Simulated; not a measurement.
Results of a calculation; reference values are marked as such.
Kinetic energies: the exact non-interacting value of the Kohn-Sham orbitals and orbital-free approximations, in hartree. Species: Ra [Rn] 7s2; Si12+ [He]. Level of theory: non-relativistic Kohn-Sham, exchange-only LDA, spin-polarised, spherical densities, point nucleus (a radial shooting solver on a logarithmic mesh with Libxc functionals). Every spin shell is full or empty, so the densities are truly spherical. Functionals are evaluated on that one density, not self-consistently.

functional           Ra    Si12+
exact           23079.5  186.154
Thomas-Fermi      22050   170.31
von Weizsacker   7907.3   186.15
TF + vW           29957   356.46
TF + vW/9         22928   190.99
TF + vW/5         23631   207.54
LC94              23088   190.07
APBEK             23093   189.79
revAPBEK          23123   191.45
Perdew 92         22930   191.03
Thakkar           22896   190.45
Pearson           22895   181.58
LKT               26621   302.29
PG1               25838   288.61
DePristo-Kress    23036   191.30
Ernzerhof         22974   198.24

Time and hardware: of two timed runs behind this, the shorter took 0.04 s of wall time and the longer 0.27 s, on one thread (processor not recorded).
